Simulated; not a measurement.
`[InH2][B]1CN1` and `BrB1CN1` differ in one atom or group.

PBE0-D4/def2-TZVP geometries, multiplicity 1.

Elements past krypton have def2 core potentials. Scalar relativity is left out up to krypton.

| property | `[InH2][B]1CN1` |
| --- | --- |
| LUMO energy (PBE/def2-TZVPP) / eV | -2.44 |
| HOMO–LUMO gap (PBE/def2-TZVPP) / eV | 3.57 |
| zero-point energy (PBE0-D4/def2-TZVP) / kJ/mol | 150.3 |
| size of the dipole moment (PBE/def2-TZVPP) / D | 1.88 |
| LUMO energy (B3LYP/def2-TZVPP) / eV | -2.01 |
| LUMO energy (PBE0/def2-TZVPP) / eV | -1.74 |

**Question.** What does the change do to each property? (Estimate.)

**Answer.** The calculation gave: 
```csv
property,`BrB1CN1`,shift
LUMO energy (PBE/def2-TZVPP) / eV,-0.75,1.69
HOMO–LUMO gap (PBE/def2-TZVPP) / eV,5.73,2.16
zero-point energy (PBE0-D4/def2-TZVP) / kJ/mol,121.8,-28.5
size of the dipole moment (PBE/def2-TZVPP) / D,1.83,-0.05
LUMO energy (B3LYP/def2-TZVPP) / eV,0.04,2.05
LUMO energy (PBE0/def2-TZVPP) / eV,0.23,1.97
```

With PBE0 the HOMO falls by 0.68 eV and the LUMO rises by 1.97 eV, so the gap widens by about 2.65 eV. PBE moves the HOMO by -0.46 eV and ωB97M-V by -0.83 eV. The zero-point energy changes by -28.5 kJ/mol with -6 modes. Dipoles are sizes alone; their direction can turn.

B3LYP here is the variant with VWN-RPA as its local correlation; programs differ in this.

Spin–orbit coupling is left out; it splits and shifts lone-pair levels of the heavy atoms by tenths of an eV.

Positive LUMOs are unbound, so they and the gaps depend on the basis.

Wall times of runs on species here (7 to 9 atoms): PBE0-D4/def2-TZVPP single point (2 runs), 2.7 to 3.1 s each; B97M-V/def2-TZVPP single point (2 runs), 11 to 12 s each; wB97M-V/def2-TZVPP single point (2 runs), 11 to 14 s each; PBE0-D4/def2-TZVP relaxation (2 runs), 22 to 55 s each; PBE0-D4/def2-TZVP vibrational analysis (2 runs), 1.7 to 2.4 min each. They ran on 2 threads of Arm Neoverse V2. The hosts were shared, and the program was a development build.
